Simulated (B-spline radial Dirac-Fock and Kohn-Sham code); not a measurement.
Conversion-electron coefficients: Fm, 100 keV

Z = 100 (fermium), transition energy 100 keV. Method: a Dirac-Hartree-Slater potential of the neutral atom with a Latter tail (no hole, which puts coefficients of high multipoles low close above an edge), finite nucleus with surface currents. Computed with a radial finite-basis atomic code. The K shell is not open to conversion at this energy. Subshells that would emit electrons below 1 keV are left out.

Input file task.json (cfg lists n, l and occupation; rrms is the nuclear radius in fm):

```json
{"items": [{
  "Z": 100,
  "q": 0,
  "cfg": [[1, 0, 2], [2, 0, 2], [2, 1, 6], [3, 0, 2], [3, 1, 6], [3, 2, 10], [4, 0, 2], [4, 1, 6], [4, 2, 10], [4, 3, 14], [5, 0, 2], [5, 1, 6], [5, 2, 10], [5, 3, 12], [6, 0, 2], [6, 1, 6], [7, 0, 2]],
  "A": 257,
  "rrms": 5.8852,
  "do": "conversion",
  "gamma": [100],
  "edges": {"L1": 27619.22, "L2": 26792.77, "L3": 20893.04, "M1": 7179.71, "M2": 6784.93, "M3": 5392.11, "M4": 4760.33, "M5": 4491.54, "N1": 1925.93, "N2": 1739.42, "N3": 1359.21, "N4": 1061.41, "N5": 993.46, "N6": 599.63, "N7": 580.56, "O1": 445.89, "O2": 367.88, "O3": 268.68, "O4": 153.36, "O5": 138.57, "P1": 64.3}
}]}
```

Launch: `python xray2_run.py task.json out`

```
subshell  electron energy (keV)        E2      E5        M1        M3     M4
      L1                  72.38     0.719    1400      6.99       612   4140
      L2                  73.21      11.8   36300     0.998      78.9    637
      L3                  79.11      6.92   16600    0.0276      1240  23300
      M1                  92.82     0.238     800      1.71       216   1910
      M2                  93.22      3.29   17200     0.274      30.1    297
      M3                  94.61      2.05    6270   0.00769       419   9300
      M4                  95.24    0.0345   10800  0.000629      7.17    201
      M5                  95.51    0.0154    7610  0.000321      6.09    832
      N1                  98.07    0.0724     281     0.484      66.5    624
      N2                  98.26     0.940    5590    0.0779      9.26   95.9
      N3                  98.64     0.588    1920   0.00217       124   2870
      N4                  98.94    0.0112    3780  0.000201      2.45   70.6
      N5                  99.01   0.00480    2650  0.000102      2.05    287
      N6                  99.40  6.61e-05    33.0  1.82e-06   0.00718  0.858
      N7                  99.42  6.89e-05    41.4  1.56e-06  0.000288  0.351
   total                             27.2  115000      10.8      2880  45800
```

Q: For a pure M3 transition, what fraction of decays emits a photon?

A: 1/(1 + α) = 0.000347 with the total α = 2880; the total includes the outer subshells that are not listed.
